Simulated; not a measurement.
```yaml
crystal:
  periodic: [false, false, false]
  atoms:
    - {symbol: C, position_ang: [-0.281288, -0.051083, 1.460925]}
    - {symbol: Si, position_ang: [0.106849, 0.610501, 0.370050]}
    - {symbol: N, position_ang: [-0.285733, 0.176175, -0.628007]}
    - {symbol: Si, position_ang: [0.304660, -0.403002, -1.232568]}
    - {symbol: F, position_ang: [0.250917, -1.344093, -1.204661]}
    - {symbol: H, position_ang: [-0.051121, 0.241360, 1.810099]}
    - {symbol: H, position_ang: [-0.106553, -0.674608, 1.218285]}
    - {symbol: H, position_ang: [-1.091832, -0.017235, 1.282244]}
    - {symbol: H, position_ang: [-0.150563, 1.381607, 0.523103]}
    - {symbol: H, position_ang: [1.161468, 0.540984, 0.325397]}
    - {symbol: H, position_ang: [-0.840631, 0.210682, -0.636363]}
    - {symbol: H, position_ang: [-0.134177, -0.370620, -2.361032]}
    - {symbol: H, position_ang: [1.299835, -0.186655, -1.439972]}
basis:
  gaussian: {orbitals: pcseg-2, nuclear_model: gaussian}
hamiltonian: {xc: {name: PBE0}}
scf: {lower_state_search: off}
output: {forces: true}
```

```sh
$ dft run in.yaml --threads 4 --pin off --events-out ev --progress --plain --max-ram 10444MiB
```

It prints (some lines left out):

```
Functional definition: PBE0
1473 factors; their error is unknown
mean field evaluation 1: about -20930.9629 eV, gradient 1.7e2 eV
mean field evaluation 2: about -20881.2958 eV, gradient 2.1e2 eV
mean field evaluation 4: about -20971.2595 eV, gradient 1.3e1 eV
mean field evaluation 8: about -20971.5098 eV, gradient 2.2e-1 eV
mean field evaluation 16: about -20971.5853 eV, gradient 2.3e-3 eV
mean field -20971.58533702 eV, -770.6915460844 hartree, gradient 9.7e-7 eV, S^2 0.000000; 0 other end points of the search recorded, 0 dependent functions left out
reference -20971.58537420 eV, -770.6915474509 hartree; 29, 29 occupied and 241, 241 virtual orbitals, 1473 factors
Total energy: -20971.58537420 eV, -770.6915474509 hartree
Atom 0 at    -0.281288    -0.051083     1.460925 Å, force   -72.543742   -61.659041   -58.103126 eV/Å
Atom 1 at     0.106849     0.610501     0.370050 Å, force    32.484212    -9.764529    25.550781 eV/Å
Atom 2 at    -0.285733     0.176175    -0.628007 Å, force     8.035795    43.471177    20.799519 eV/Å
Atom 3 at     0.304660    -0.403002    -1.232568 Å, force    69.263852   120.718194   -80.688542 eV/Å
Atom 4 at     0.250917    -1.344093    -1.204661 Å, force   -10.242703  -210.896503     9.120171 eV/Å
Atom 5 at    -0.051121     0.241360     1.810099 Å, force    66.492182    83.878240   104.650397 eV/Å
Atom 6 at    -0.106553    -0.674608     1.218285 Å, force    12.765614   -43.084646   -13.291841 eV/Å
Atom 7 at    -1.091832    -0.017235     1.282244 Å, force   -18.144452     1.037269    -1.353691 eV/Å
Atom 8 at    -0.150563     1.381607     0.523103 Å, force   -18.672842    60.700073    11.179433 eV/Å
Atom 9 at     1.161468     0.540984     0.325397 Å, force    22.191950    -0.813304    -0.127546 eV/Å
Atom 10 at    -0.840631     0.210682    -0.636363 Å, force  -110.840791     7.495889    -2.381313 eV/Å
Atom 11 at    -0.134177    -0.370620    -2.361032 Å, force    -3.838306     2.499771   -11.067452 eV/Å
Atom 12 at     1.299835    -0.186655    -1.439972 Å, force    23.049231     6.417409    -4.286792 eV/Å
Dipole moment:    -0.371286    -0.071377     0.452447 e Å
Checks for a lower state left out: stability, starts, cluster_reference, orbital_swaps, neighbouring_geometries, increment
```

(1) Something in this input is off. What?

Results:

(1) The geometry is squeezed to about two thirds of its size. Self-consistency was reached. The result belongs to that input, not to the molecule as meant.
